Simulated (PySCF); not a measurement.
## Spinor energies of Pu(66+) (plutonium, charge +66)

Start: [Ar] 3d10. Calculated with PySCF 2.14 in an even-tempered Gaussian basis (15 s from 23 bohr⁻², ratio 2.8; 13 p from 29 bohr⁻², ratio 2.8; 8 d from 29 bohr⁻², ratio 2.8; 3 f from 110 bohr⁻², ratio 3): generalised Hartree-Fock with the X2C-1e Hamiltonian and a Gaussian nucleus; one run each with spin-orbit coupling (SO) switched off, then screened by Boettger's factors.

```tsv
spinor shell	electrons	ε, spin-free (eV)	ε, screened SO (eV)	weight of nominal j (screened SO)	rms radius, screened SO (bohr)
1s1/2	2	-126931.4	-126847.2	1.000	0.0148
2s1/2	2	-27527.6	-27502.7	1.000	0.0598
2p1/2	2	-23514.5	-26692.9	1.000	0.0499
2p3/2	4	-23514.5	-22407.0	1.000	0.0597
3s1/2	2	-9990.3	-9983.5	1.000	0.150
3p1/2	2	-8850.2	-9629.0	1.000	0.142
3p3/2	4	-8850.2	-8570.9	1.000	0.161
3d3/2	4	-7918.7	-8046.9	1.000	0.138
3d5/2	6	-7918.7	-7832.4	1.000	0.142
```

```csv
quantity,spin-free,screened SO
E (hartree),-25583.05307,-25676.73293
M_J,0,0
⟨J²⟩,0.000,0.000
⟨L²⟩,0.000,0.189
⟨S²⟩,0.000,0.189
```

Breit and QED terms are absent; they matter most for the inner s and p1/2 levels.

Densities and radii are taken from the X2C orbitals without a picture-change correction, which distorts them close to the nucleus.

Without spin-orbit coupling the j labels of p, d and f shells carry no meaning; the spin-free column gives the mean over the occupied spinors of each nl shell.
